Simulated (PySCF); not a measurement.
## Inner-shell spinors of the heavy atoms in SMILES [BH2][BiH2], BBiH4

Geometry:
```tsv
atom	x (Å)	y (Å)	z (Å)
B1	1.001	0.014	-0.178
Bi2	-1.185	-0.185	-0.929
H3	1.482	1.109	-0.007
H4	1.690	-0.968	-0.049
H5	-1.754	1.046	0.243
H6	-1.512	-1.524	0.217
```

Method: core levels at PBE0/pcJ-1 (dyall-v2z on Bi), no solvent, Gaussian nuclear model, PBE0-D3(BJ)/def2-SVP geometry; PySCF integrals, density fitting.

Spinor energies are not binding energies: they lack relaxation and carry the functional's self-interaction error, while the splittings of deep shells compare well with spectra.

Problem. List the spinor energies −ε of Bi2 between 25 eV and 9 keV with their spin–orbit splittings (spin–orbit X2C-1e with SNSO screening).

Solution. 
```csv
shell,−ε (eV),splitting (eV)
3s,3949.8,
3p1/2,3659.5,520.24
3p3/2,3139.3,
3d3/2,2664.6,110.27
3d5/2,2554.4,
4s,916.2,
4p1/2,789.6,128.79
4p3/2,660.8,
4d3/2,454.6,24.35
4d5/2,430.3,
4f5/2,160.91,5.50
4f7/2,155.41,
5s,162.75,
5p1/2,118.30,24.83
5p3/2,93.47,
5d3/2,30.77,3.10
5d5/2,27.66,
```

Problem. What binding energies does ΔSCF with one localised hole give?

Solution. 
| atom | line | binding energy (eV) | −ε less binding energy (eV) | partner line (eV) |
| --- | --- | --- | --- | --- |
| Bi2 | 4f7/2 | 162.59 | -7.18 | 4f5/2 168.09 |

−ε falls short of the binding energy where the functional's self-interaction lifts the orbital by more than relaxation lowers the ion. The partner line adds the orbital splitting. Absolute values are off by a few eV, shifts between compounds are better.

The PySCF run behind this (6 atoms in its input) took 1.9 min of wall time on one thread of Arm Neoverse V1, with a peak memory of 1.1 GiB. The host was shared with other jobs, which can slow a run.
